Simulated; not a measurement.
An input meant for AlCl2Br (AlBrCl2) (charge 0, singlet).

```yaml
crystal:
  periodic: [false, false, false]
  atoms:
    - {symbol: Al, position_ang: [-0.147225, -0.180133, 0.231804]}
    - {symbol: Cl, position_ang: [2.150490, 0.103403, 0.134197]}
    - {symbol: Cl, position_ang: [-1.037609, 2.100694, -0.098432]}
    - {symbol: Br, position_ang: [-1.099295, -1.936009, 0.179733]}
basis:
  gaussian: {orbitals: pcseg-2}
hamiltonian: {xc: {name: r2SCANh}, dispersion: d3bj}
scf: {omitted_lower_state_checks: [starts]}
relax: {f_tol: 0.0001, max_steps: 1}
```

```sh
$ dft run in.yaml --threads 4 --pin off --events-out ev --progress --plain --max-ram 3916MiB
```

Output, abridged:

```
Warning: the engine holds no damping parameters fitted to this dispersion correction and functional, so the run takes those fitted to r2scanh beside the three-body term, which d3bj leaves out (hamiltonian.dispersion, under Limitations)
Functional definition: r2SCANh
1174 factors; their error is unknown
mean field evaluation 1: about -101690.5286 eV, gradient 2.2e1 eV
mean field evaluation 2: about -101689.2001 eV, gradient 3.2e1 eV
mean field evaluation 4: about -101691.9284 eV, gradient 1.3e0 eV
mean field evaluation 8: about -101691.9273 eV, gradient 1.3e-2 eV
mean field evaluation 16: about -101692.1061 eV, gradient 2.4e-5 eV
mean field -101692.10614693 eV, -3737.1159715144 hartree, gradient 2.4e-5 eV, S^2 0.000000; 0 other end points of the search recorded, 0 dependent functions left out
reference -101692.10615782 eV, -3737.1159719145 hartree; 41, 41 occupied and 104, 104 virtual orbitals, 1174 factors
relax step   1: F+E_penalty+E_count = -101692.14775507 eV  Δ(F+E_penalty+E_count) = +0.000e0 eV  max|allowed force component| = 7.721e0 eV/Å  Δτ_max = 0.0000 Å  (26 SCF iters, accepted)
Error: geometry relaxation did not converge after 1 steps: max|allowed force component| = 7.72e0 eV/Å (threshold 1.0e-4). Raise `relax.max_steps` over both its present limit and 1, loosen `relax.f_tol`, or start from a geometry closer to equilibrium. Where this run's directory can be resumed (`checkpoint.write`), a resume goes on for up to `relax.max_steps` more
```

Question: Something in this input is off. What?

Answer: The relaxation is allowed too few steps for its threshold. The SCF steps converged, but the relaxation ran out of steps.

Timing: the run behind this (4 atoms in its input) lasted 3.7 s of wall time on 4 threads of Arm Neoverse V2. The host was shared, and the program was a development build.
